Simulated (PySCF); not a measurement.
Input for PySCF:
```python
from pyscf import gto, scf

mol = gto.Mole()
mol.atom = '''
    N    -0.00000000   -0.00000000   -0.69049268
    O     0.00000000    0.00000000    0.60418109
'''
mol.basis = 'aug-cc-pvdz'
mol.charge = -1
mol.spin = 2
mol.verbose = 4
mol.symmetry = True
mol.build()

mf = scf.UHF(mol)
mf.kernel()
mf.analyze()
```

Q: Give the total energy at the level HF/aug-cc-pVDZ (PySCF).

A: -129.257342 Ha

Q: What is the computed HOMO energy (HF/aug-cc-pVDZ)?

A: -2.84 eV

Q: What is the computed number of basis functions (HF/aug-cc-pVDZ)?

A: 46

These values belong to the state on which the SCF converged, which isn't shown to be the lowest.
